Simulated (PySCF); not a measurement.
# `F/C=C/Br`: 4 charge schemes on one density

Compound: C2H2BrF.
Atom-mapped SMILES: `[F:1]/[CH:2]=[CH:3]/[Br:4]` (hydrogens: H5 on C2; H6 on C3)

Density: PBE0/pcSseg-1 (PySCF); schemes: Mulliken, IAO, Hirshfeld and ESP-fitted. Isolated species at its PBE0-D3(BJ)/def2-SVP geometry, gas phase. The calculation is non-relativistic, for bromine too.

Give the atomic charges in each scheme.

In e:

| atom | environment | Mulliken | IAO | Hirshfeld | ESP-fitted |
| --- | --- | --- | --- | --- | --- |
| F1 | vinyl fluorine | -0.257 | -0.250 | -0.071 | -0.163 |
| C2 | vinylic C–F carbon | +0.271 | +0.151 | +0.039 | +0.255 |
| C3 | alkene CH carbon | -0.221 | -0.291 | -0.083 | -0.515 |
| Br4 | vinyl bromine | -0.085 | +0.046 | -0.006 | +0.011 |
| H5 | vinylic hydrogen | +0.121 | +0.162 | +0.061 | +0.110 |
| H6 | vinylic hydrogen | +0.171 | +0.182 | +0.060 | +0.302 |

Mean size of the charges over all atoms: ESP-fitted 0.226 e, Mulliken 0.188 e, IAO 0.180 e, Hirshfeld 0.053 e. Each set sums to the total charge, 0, to within 0.001 e. The Hirshfeld scheme weights the molecular density at each point by an atom's share of the summed free-atom densities.

Lowest charge. The schemes don't all agree: Mulliken F1 (-0.257); IAO C3 (-0.291); Hirshfeld C3 (-0.083); ESP-fitted C3 (-0.515).

Highest charge. The schemes don't all agree: Mulliken C2 (+0.271); IAO H6 (+0.182); Hirshfeld H5 (+0.061); ESP-fitted H6 (+0.302).

How many electrons does the IAO scheme count on C3?

Z − q = 6 − (-0.291) = 6.291.

Sum the charges by element, for elements with more than one atom.

| element | atoms | Mulliken | IAO | Hirshfeld | ESP-fitted |
| --- | --- | --- | --- | --- | --- |
| C | 2 | +0.050 | -0.140 | -0.044 | -0.260 |
| H | 2 | +0.292 | +0.345 | +0.121 | +0.413 |

How closely do the schemes follow one another over all atoms?

Correlation coefficient and root-mean-square difference: IAO with Hirshfeld 0.98, 0.139 e; IAO with ESP-fitted 0.93, 0.120 e; Mulliken with Hirshfeld 0.92, 0.147 e; Mulliken with IAO 0.92, 0.080 e; Hirshfeld with ESP-fitted 0.91, 0.225 e; Mulliken with ESP-fitted 0.87, 0.143 e.

Cost: the PBE0/pcSseg-1 NMR shielding run behind this (6 atoms in its input) needed 5.5 s of wall time on one thread (processor not recorded).
